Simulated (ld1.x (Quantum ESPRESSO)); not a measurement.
plutonium: what ld1.x (Quantum ESPRESSO) 7.5 does with a changed input

Command:

```bash
ld1.x < Pu.in > Pu.out
```

Input:

```
&input
   title='Pu', zed=94., rel=1, dft='GGA', iswitch=3,
   config='[Rn] 5f5 6d1 7s2 7p0',
   nld=4, rlderiv=4.55, eminld=-4.0, emaxld=5.0, deld=0.02
 /
 &inputp
   pseudotype=2, tm=.true., lloc=0,
   nlcc=.false.,
   file_pseudopw='Pu.UPF', file_wfcaegen='ae.wfc', file_wfcncgen='nc.wfc', file_beta='beta', file_chi='chi'
 /
4
6P  2  1   6.00   0.00  2.55  2.55  0.0
6D  3  2   1.00   0.00  4.20  4.20  0.0
5F  4  3   5.00   0.00  1.50  1.50  0.0
7S  1  0   2.00   0.00  2.75  2.75  0.0
 &test
   configts(1)='5f5 6p6 6d1 7s2 7p0'
 /
```

This is an input that runs to its end, with one change: functional typed as GGA.

Task: How does the run end?

Result: The program refuses the input: "set_dft_from_name: GGA: unrecognized dft".

```
Program LD1 v.7.5

 %%%%%%%%%%%%%%%%%%%%%%%%%%%%%%%%%%%%%%%%%%%%%%%%%%%%%%%%%%%%%%%%%%%%%%%%%%%%%%
     Error in routine set_dft_from_name (1):
     GGA: unrecognized dft
 %%%%%%%%%%%%%%%%%%%%%%%%%%%%%%%%%%%%%%%%%%%%%%%%%%%%%%%%%%%%%%%%%%%%%%%%%%%%%%

     stopping ...
```
